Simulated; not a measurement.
Reactions of C₂H₆AlNSe (`[CH3][AlH][C](=N)[SeH]`).

Computed with an electronic-structure code on PBE0-D4/def2-TZVP structures; ΔE is electronic, products minus reactants. CCSD(T)/CBS is the MP2 limit (def2-TZVPP, def2-QZVPP) plus CCSD(T) − MP2 in def2-TZVPP, frozen cores. This one scheme is used for every species. def2 core potentials past Kr. For I, Se outer-core shells are correlated without core-valence functions, which leaves a few kJ/mol of doubt a bond. Scalar relativity is left out up to krypton. One conformer a species, not always the lowest.

Task: Order these by ΔE at CCSD(T)/CBS, lowest first. (Estimate.)
A. `[CH3][AlH][C](=N)[SeH]` + H₂ → `[CH3][AlH][CH]=N` + H₂Se
B. `[CH3][AlH][C](=N)[SeH]` → `C/N=C\[Se][AlH2]`
C. `[CH3][AlH][C](=N)[SeH]` + fluoromethane → `[CH3][AlH][CH2]F` + `N=C[SeH]`
D. `[CH3][AlH][C](=N)[SeH]` + H₂O → `[CH3][AlH][OH]` + `N=C[SeH]`
E. `[CH3][AlH][C](=N)[SeH]` + `[SiH3]S` → `[CH3][AlH][S][SiH3]` + `N=C[SeH]`
F. `[CH3][AlH][C](=N)[SeH]` + `[AlH3]` → `[AlH2][SeH]` + `[CH3][AlH][CH]=N`
G. `[CH3][AlH][C](=N)[SeH]` + SiH₄ → `N=C([SiH3])[SeH]` + `[CH3][AlH2]`
H. `[CH3][AlH][C](=N)[SeH]` + HI → `[CH3][AlH][I]` + `N=C[SeH]`

Result: H (-150.7 kJ/mol), F (-136.1 kJ/mol), D (-126.2 kJ/mol), E (-116.3 kJ/mol), B (-49.2 kJ/mol), A (-21.0 kJ/mol), G (+22.4 kJ/mol), C (+41.1 kJ/mol).

Largest T1 diagnostic: 0.013, for `C/N=C\[Se][AlH2]`.

Wall times of runs on species here (2 to 11 atoms): PBE0-D4/def2-TZVPP single point (19 runs), 0.05 to 4.4 s each on 2 to 4 threads; PBE0-D4/def2-TZVP vibrational analysis (15 runs), 0.15 s to 2.3 min each on 2 threads. They ran on various AMD EPYC, Arm Neoverse and Intel Xeon processors (where recorded). Some hosts were shared with other jobs. The program was a development build.
